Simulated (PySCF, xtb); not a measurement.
One start, two levels: S2Zn2, start arrangement: butterfly, atoms in the order Zn-S-Zn-S.

```xyz
4

Zn    -1.3049    -0.1319    -0.0417
S      0.0648     1.6698    -0.8636
Zn     0.9845    -0.5473    -0.6732
S      0.2556    -0.9907     1.5785
```
Charge 0, spin multiplicity 1.

With GFN2-xTB (xtb) the first stationary point (minimum) lies 77.5 kJ/mol below the start; the atoms rearrange to a network that is planar, 4 bonds (2 S with 2 neighbours, 2 Zn with 2 neighbours); point group D2h.

Q: What does B3LYP-D3(BJ)/def2-SVP, restricted, density fitting (PySCF) give from the same start?

A: The same connectivity: the first stationary point (minimum) lies 150.3 kJ/mol below the start; the atoms rearrange to a network that is planar, 4 bonds (2 S with 2 neighbours, 2 Zn with 2 neighbours); point group D2h.
Bond lengths (Å): Zn1–S2 2.262, Zn1–S4 2.262, S2–Zn3 2.262, Zn3–S4 2.262; angles (°): S2–Zn1–S4 114.7, Zn1–S2–Zn3 65.3, S2–Zn3–S4 114.7, Zn1–S4–Zn3 65.3. The multiplicity was held at 1; other spin states were not compared, and one may lie lower. Bonds are judged by distance (1.2 times the sum of covalent radii, 1.32 for bridging hydrogen, 1.5 where pieces are held stiffly; atoms across a flat four-ring of two O, N, S or halogen bridges, and doubly bridged s-block atoms, are not joined).
